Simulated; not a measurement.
Values are calculated unless marked as measured or tabulated.
Species: Ac40+. Configuration: [Kr] 4d10 4f3 (the NIST ground configuration). Code: a radial shooting solver on a logarithmic mesh with Libxc functionals. Model: non-relativistic Kohn-Sham, LB94 model potential, spin-polarised, spherical densities, point nucleus; open shells are filled with parallel spins first (spin-orbit coupling, left out, can overturn this in heavy ions); relativity is left out, which matters for an element this heavy.

Normalised radial functions P(r) = r R(r), r in bohr:

```
   r/bohr * 4p up, o 4d up, + 4f up (the largest magnitude, 1.94, reaches the edge; | marks zero, & curves that meet)
 0.001676                             &
 0.002403                             &
 0.003444                             &*
 0.004936                             &*
 0.007075                             & *
  0.01022                             &   *
  0.01465                             +o    *
    0.021                             + o      *
   0.0301                             +   o       *
  0.04315                             |+      o  *
  0.06185                             | + *        o
  0.08936                   *         |     +          o
   0.1281            *                |            &
   0.1836                        *o   |                    +
   0.2631      o                      |                   *     +
   0.3771   o                         |                     +    *
   0.5449                 o           |         +  *
    0.781                           o | &
    1.119                             &
```

4p up: eigenvalue -2318.9 eV, 2 radial nodes at r = 0.0689, 0.197 bohr, <r> = 0.356 bohr, 90 % of the charge inside 0.508 bohr. 4d up: eigenvalue -2101.9 eV, 1 radial node at r = 0.171 bohr, <r> = 0.346 bohr, 90 % of the charge inside 0.504 bohr. 4f up: eigenvalue -1821.5 eV, 0 radial nodes, <r> = 0.318 bohr, 90 % of the charge inside 0.476 bohr.

Run time: the calculation behind this needed 0.16 s on one thread (processor not recorded).
